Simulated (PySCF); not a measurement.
**Structure from NMR data**

Molecular formula: C₄H₅Br. Simulated spectra:

$^{1}$H NMR (500 MHz, computed): δ 6.29 (tt, J = 1.9, 1.1 Hz, 1H), 2.74 (m, 2H), 2.57 (m, 2H).

$^{13}$C{$^{1}$H} NMR (computed): δ 147.5 (CH), 141.4 (C), 41.5 (CH2), 30.7 (CH2).

[PySCF 2.14.0 with density-fitted response routines: J: B3LYP/pcJ-1 (pcSseg-1 on Br) (without the spin–dipole term); coordinates at the PBE0-D3(BJ)/def2-SVP level; σ from GIAO-PBE0/pcSseg-1; no solvent model; rapidly exchanging positions averaged; one conformer; relativity neglected]

Scale: $^{1}$H (σ = 31.27 ppm), $^{13}$C (σ = 184.41 ppm) vs TMS (reference shieldings calculated alike).

Choose the structure that fits.
A. C=C1C[C@H]1Br
B. Br[C@]12C[C@H]1C2
C. BrC=C1CC1
D. BrC1=CCC1
E. C=C/C=C/Br
F. C#C[C@H](C)Br

Results:

D. 

1. Rings plus π bonds: 2 (1 ring in the answer).
2. 4 carbon signals for 4 carbons: no two carbons are equivalent.
3. Carbon types of the structure: 1 × C, 1 × CH, 2 × CH2, which accounts for all hydrogens.
4. δC 147.5: alkene CH; an sp2 carbon of a C=C bond.
5. δC 141.4: fully substituted alkene carbon; an sp2 carbon of a C=C bond.
6. δC 41.5, 30.7: allylic sp3 CH2; saturated and bonded to C and H only.
7. δH 6.29: hydrogen on an alkene CH; olefinic region.
8. δH 2.74, 2.57: hydrogen on an allylic sp3 CH2; allylic position.

The others: BrC=C1CC1 has carbons computed at 137.0, 119.2, 10.2, 7.4; Br[C@]12C[C@H]1C2 would give 3 carbon signals, not 4; C#C[C@H](C)Br has carbons computed at 86.8, 83.0, 43.1, 29.5, with a different DEPT pattern; C=C/C=C/Br would give 5 signals for carbon-bound and other non-exchanging H, not 3; C=C1C[C@H]1Br would give 5 signals for carbon-bound and other non-exchanging H, not 3.

The calculation has no spin–orbit term, so carbons bonded to Br come out too deshielded (the heavy-atom effect is absent). Multiplet labels drop couplings under 1 Hz and merge nearly equal ones. Couplings among chemically equivalent protons are left out too, so labels in AA′BB′ or AA′XX′ sets are apparent multiplicities. Unscaled 3J(H,H) at this level run about 10 % above measured values. Shifts are as computed. Against solution values, carbons near 30 ppm lie about +2 ppm off and those near 130 ppm about +5 ppm; carbons on Br a further +13 ppm. Of 1211 compounds with measured shifts, 218 miss one by over three times the rms of a fit or turn the order of signals round; such compounds aren't used in these exercises.

Timing: 7 timed runs behind this (inputs of 10 atoms) took 11 to 22 s of wall time each (median 13 s), on one thread (processor not recorded).
